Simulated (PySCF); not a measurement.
Ga(H)(Cl)2(SH2) (Cl2GaH3S), SMILES S.[Cl][GaH][Cl] (of its parts, which are bonded in the computed structure), neutral, multiplicity 1. Atoms are numbered in the order given.

```xyz
7

Ga     0.6086     0.3377     0.0000
H      2.1703     0.3262     0.0000
Cl    -0.5123     0.8241     1.8226
Cl    -0.5123     0.8241    -1.8226
S     -0.1029    -2.1935     0.0000
H     -0.9861    -1.8580     0.9866
H     -0.9861    -1.8580    -0.9866
```

Coordinates come from a PBE-D3(BJ)/def2-SVP optimisation. The structure was generated by enumeration; whether it is a known compound was not checked.

Calculation: PBE-D3(BJ)/def2-SVP (PySCF).

Frequencies are harmonic and unscaled.

Computed normal modes with their intensities:
```csv
mode,ν (cm⁻¹),IR (km/mol),moving atoms (share of kinetic energy)
1,82,0.7,"Cl 43 %, S 31 %, H 17 %, Ga 10 %"
2,115,11.2,"Cl 57 %, S 24 %, Ga 13 %"
3,129,10.2,"Cl 60 %, Ga 31 %"
4,140,15.4,"H 86 %, S 9 %"
5,176,23.4,"S 60 %, Ga 37 %"
6,361,19.2,"Cl 61 %, H 21 %, Ga 14 %"
7,379,69.3,"Cl 46 %, H 28 %, Ga 24 %"
8,407,33.5,"H 68 %, Cl 17 %, Ga 11 %"
9,449,8.0,"H 68 %, Cl 16 %, Ga 15 %"
10,528,131.6,H 97 %
11,589,82.5,H 97 %
12,1139,0.0,H 97 %
13,1974,107.9,H 99 %
14,2584,11.4,H 97 %
15,2605,16.3,H 97 %
```
